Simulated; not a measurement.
Someone meant to run CCSD/STO-3G on H8PSi3 (SMILES [SiH2]P([SiH3])[SiH3]), doublet, geometry from GFN2-xTB.

Input for the program:
Input:
```yaml
crystal:
  periodic: [false, false, false]
  atoms:
    - {symbol: Si, position: [-0.53553481, 1.95659748, -0.18433632]}
    - {symbol: P, position_ang: [-0.18297106, -0.03455366, 0.70585406]}
    - {symbol: Si, position_ang: [1.95119675, -0.44171437, 0.23864680]}
    - {symbol: Si, position_ang: [-1.28042654, -1.37952794, -0.68048368]}
    - {symbol: H, position_ang: [-1.97115061, 2.23838223, -0.07004645]}
    - {symbol: H, position_ang: [0.19729997, 2.93848098, 0.62251224]}
    - {symbol: H, position_ang: [2.24448884, -1.78709677, 0.72598334]}
    - {symbol: H, position_ang: [2.72504487, 0.56655955, 0.95728692]}
    - {symbol: H, position_ang: [2.22169908, -0.35381557, -1.19799027]}
    - {symbol: H, position_ang: [-2.68284589, -0.97943007, -0.60603474]}
    - {symbol: H, position_ang: [-0.79563989, -1.25598825, -2.05686705]}
    - {symbol: H, position_ang: [-1.08762608, -2.74375946, -0.19623004]}
basis:
  gaussian:
    orbitals: STO-3G
magnetization: {spin_polarized: true, initial_magnetization: 1}
correlation: {method: ccsd}
```

The log (banner, timings and long lists left out):

```
Error: invalid value for `crystal.atoms`: an atom of a molecule in open space has symbol and position_ang alone
```

Q: What went wrong, and how is it mended?

A: position was typed without its unit. The program stops before any SCF cycle: `Error: invalid value for 'crystal.atoms': an atom of a molecule in open space has symbol and position_ang alone`. Mend: position_ang.
```diff
   atoms:
-    - {symbol: Si, position: [-0.53553481, 1.95659748, -0.18433632]}
+    - {symbol: Si, position_ang: [-0.53553481, 1.95659748, -0.18433632]}
```
The mended run converges to -1198.56950 Eh.
